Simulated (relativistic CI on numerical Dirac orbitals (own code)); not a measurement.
## Calculated levels, Rn XII

Computed by Dirac-Coulomb-Breit CI, KLI orbitals optimised for each configuration, QED by a radiative potential, unscaled Slater integrals (own radial code, finite nucleus).

Configuration list (outside the closed core [Kr] 4d10 4f14): 5s2.5p6.5d7, 5s2.5p6.5d6.6s, 5s2.5p6.5d6.5f, 5s2.5p5.5d8, 5s2.5p6.5d6.6p, 5s2.5p6.5d6.5g, 5s2.5p6.5d5.6s.6p, 5s.5p6.5d8, 5s2.5p6.5d5.5f.6s, 5s2.5p5.5d7.5f, 5s2.5p6.5d6.6d, 5s2.5p6.5d6.7s, 5s2.5p6.5d6.7p, 5s2.5p5.5d7.5g, 5s2.5p6.5d6.6f, 5s2.5p5.5d7.6s, 5s.5p6.5d7.5f, 5s2.5p6.5d6.8s, 5s2.5p6.5d6.8p, 5s2.5p6.5d6.7f, 5s2.5p6.5d5.6s2, 5s2.5p6.5d4.5f.6s2, 5s2.5p6.5d4.6s2.6p, 5s2.5p6.5d4.5g.6s2, 5p6.5d9, 5p5.5d10. Double excitations out of closed p, d and f shells are left out; levels of such configurations are missing from the list, as are those of other unlisted configurations, and high levels can miss mixing partners. These lack a partner that the ground configuration has and come out too high: 5s2.5p5.5d7.5f, 5s2.5p5.5d7.5g, 5s2.5p5.5d7.6s.

The lowest level is 5s2.5p6.5d7 4F_9/2, with 71 % of that term; Hund's rules for 5s2.5p6.5d7 give 4F with J = 9/2, in agreement.

```tsv
No.	Configuration	Term	J	E (eV)	%	Landé g	Lifetime (s)
1	5s2.5p6.5d7	4F	9/2	0.0000	71	1.263	
2	5s2.5p6.5d7	2P	3/2	2.3533	47	1.211	
3	5s2.5p6.5d7	2D	5/2	3.2909	41	1.229	1.69e+00
4	5s2.5p6.5d7	4F	7/2	4.4067	90	1.209	8.10e-04
5	5s2.5p6.5d7	2G	9/2	6.0453	40	1.098	9.77e-04
6	5s2.5p6.5d7	4F	3/2	6.1458	43	0.942	1.30e-03
7	5s2.5p6.5d7	4P	5/2	6.3457	62	1.394	2.01e-03
8	5s2.5p6.5d7	4P	1/2	6.9962	57	1.815	1.08e-03
9	5s2.5p6.5d7	2H	11/2	7.4569	99	1.090	1.14e-02
10	5s2.5p6.5d7	2G	7/2	8.2669	64	0.980	3.00e-03
11	5s2.5p6.5d7	2F	5/2	9.6501	75	0.942	2.29e-03
12	5s2.5p6.5d7	2D	5/2	10.7888	50	1.146	2.94e-04
13	5s2.5p6.5d7	4P	3/2	10.8546	36	1.074	4.52e-04
14	5s2.5p6.5d7	2H	9/2	12.1273	63	0.990	5.99e-04
15	5s2.5p6.5d7	2P	1/2	12.1473	57	1.520	5.47e-04
16	5s2.5p6.5d7	2D	3/2	12.8043	70	0.971	8.79e-04
17	5s2.5p6.5d7	2F	7/2	13.1156	67	1.078	5.79e-04
18	5s2.5p6.5d7	2D	5/2	17.6508	80	1.171	2.73e-04
19	5s2.5p6.5d7	2D	3/2	18.3005	69	0.863	1.67e-04
20	5d6(5D).6s	6D	9/2	50.1113	63	1.452	7.24e-06
21	5d6(3P).6s	4P	5/2	51.8692	40	1.531	3.29e-06
22	5d6(5D).6s	6D	7/2	51.9012	27	1.299	1.43e-06
23	5d6(5D).6s	6D	3/2	52.8458	29	1.413	1.95e-06
24	5d6(5D).6s	6D	1/2	53.9991	53	2.846	4.45e-06
25	5d6(5D).6s	6D	7/2	54.0632	57	1.414	2.02e-06
26	5d6(5D).6s	6D	9/2	55.3323	24	1.216	2.23e-06
27	5d6(5D).6s	6D	3/2	55.5156	37	1.423	1.31e-06
28	5d6(5D).6s	4D	5/2	55.7581	45	1.339	9.57e-07
29	5d6(5D).6s	4D	7/2	56.3323	41	1.074	1.03e-06
30	5d6(5D).6s	4D	1/2	56.5572	54	0.699	8.68e-07
```

Energies count from the lowest computed level; lifetimes are radiative, by E1, M1, E2, M2, E3 decay to levels of this space only; some are left blank where a channel outside the calculation adds to the decay or the decay crosses a small, uncertain gap. Percentages are summed over parent terms; the parents shown are those of the largest component, closed shells are left out there.

The mean weight of the leading LS term, summed over parents, in these 30 levels is 55 %, and that of the leading jj configuration (from the same eigenvectors) 84 %, so jj coupling describes them better and the LS labels are nominal.

At this charge energies of transitions that change n are usually good to better than 1 %, and those within a shell (Δn = 0) to a few per cent. Terms inside the open d or f shell come out 10 to 20 % too wide with unscaled integrals. Levels and lines within the n = 5 or 6 shells can be off by up to 10 % or somewhat more, and those that change n by about 2 %, since core polarisation is missing.

LS names give the leading component of a level, which can be under half, so a name can repeat, a term be missing and a line seem to break the LS rules.

The calculation behind this took 9.5 s on one thread of Intel Xeon Platinum 8488C (Sapphire Rapids). The host was shared with other jobs, which can slow a run.
